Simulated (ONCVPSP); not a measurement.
**What one change does to a pseudopotential (Ac (Z = 89), ONCV)**

actinium (Ac), optimised norm-conserving Vanderbilt (ONCV), made with ONCVPSP 4.0.1 (PBE, scalar-relativistic). Core [Xe] 4f14 5d10, reference 6s2 6p6 6d1 7s1 (charge +1). Waves: 6s+7s: rc 2.85 bohr, ncon 4, nbas 9, qcut 4.6 1/bohr, 2 projectors; 6p: rc 2.70 bohr, ncon 4, nbas 8, qcut 6.3 1/bohr, 2 projectors, debl 0.6 Ha; 6d: rc 4.00 bohr, ncon 4, nbas 9, qcut 3.1 1/bohr, 2 projectors, debl 2.3 Ha; f scattering state at 0.14 Ha: rc 4.00 bohr, ncon 3, nbas 6, qcut 3 1/bohr, 1 projector. Local part: polynomial inside 2.60 bohr (lpopt 5, dvloc0 6 Ha). Core correction: none.

In the p channel the program set the typed energies aside and used -0.951, 0.250 Ha. In the f channel the program set the typed energies aside and used -0.206 Ha.

Change: core correction Teter function, fcfact 5.75, rcfact 1.6.

Cutoffs: the cutoffs (Ha) at which the residual kinetic energy of the hardest occupied pseudo-wave falls to 1 and 0.1 mHa per electron; they do not see the model core or the augmentation charge, which bear on the density cutoff. Errors are all-electron minus pseudo energies relative to the spin-unpolarised reference configuration.

Q: How do hardness, ghosts and transferability respond?

A: The potential gets neither clearly harder nor softer (10 Ha and 13 Ha → 10 Ha and 13 Ha); of the 4 tests that both files solve, the error grows in 4 and shrinks in 0 by more than 15 % and 0.3 meV (median size 3.1 → 18.5 meV); neither file shows a bound ghost. A model core, the more so a compact one, raises the density cutoff, which this test does not measure.

| quantity | base | changed |
| --- | --- | --- |
| cutoff, loose | 10 Ha | 10 Ha |
| cutoff, tight | 13 Ha | 13 Ha |
| bound ghosts | none | none |
| GHOST(+) flags under 300 eV | none | none |
| error for 6s2 6p6 6d1 7s2, meV [ΔE -6.26 eV] | +0.4 | -4.6 |
| error for 6s2 6p6 6d1 7s0, meV [ΔE 11.25 eV] | -5.6 | -23 |
| error for 6s2 6p6 6d0 7s0, meV [ΔE 28.33 eV] | +20 | -85 |
| error for 6s2 6p6 6d0 7s2, meV [ΔE -1.14 eV] | -0.6 | -13 |
| s: phases at 2.90 bohr within 0.05 rad from the reference energy up to (Ha; the scan ends near 5) | 3.2 | 3.2 |
| p: phases at 2.73 bohr within 0.05 rad from the reference energy up to (Ha; the scan ends near 5) | 4.7 | 4.7 |
| d: phases at 4.06 bohr within 0.05 rad from the reference energy up to (Ha; the scan ends near 5) | 0.3 | 0.3 |
| f: phases at 4.06 bohr within 0.05 rad from the reference energy up to (Ha; the scan ends near 5) | -0.1 | -0.1 |

Timing: of two timed runs behind this, the shorter needed 4.3 s of wall time and the longer 4.4 s, on one thread (processor not recorded).
